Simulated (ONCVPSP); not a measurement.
## Pseudopotential generation for aluminium (Al): ONCV, PBE, scalar-relativistic.

ONCVPSP 4.0.1 input, shortened (lines: element, Z, core and valence counts, functional; n l f; lmax; l rc ep ncon nbas qcut; lloc lpopt rc5 dvloc0; l nproj debl; icmod fcfact rcfact), PBE, scalar-relativistic:

```
  Al 13.00    3    2        4      upf
    1    0    2.00
    2    0    2.00
    2    1    6.00
    3    0    2.00
    3    1    1.00
    1
    0    1.85    0.00    3    6    3.10
    1    1.90    0.00    4    8    3.50
    0    5    1.85    0.00
    0    0    2.90
    1    2    3.60
    4    0.70    0.00
```

Results:

```
Cutoffs needed             : 5.5 Ha and 22 Ha (the cutoffs (Ha) at which the residual kinetic energy of the hardest occupied pseudo-wave falls to 1 and 0.1 mHa per electron) The cutoffs count occupied waves only; projector 2 of the p channel, the hardest unoccupied one, needs 27 Ha at the loose tolerance.
Ghost test                 : no bound ghost flagged; no localised positive-energy state flagged
Largest excitation error   : +19 meV (all-electron minus pseudo) for 3s1 3p0, out of 4 test configurations
rms error of d²Exc/dni dnj : 1.76 mHa without and 0.01 mHa with the model core
```

Generation and tests took about 4.1 s on one core of a shared server CPU.
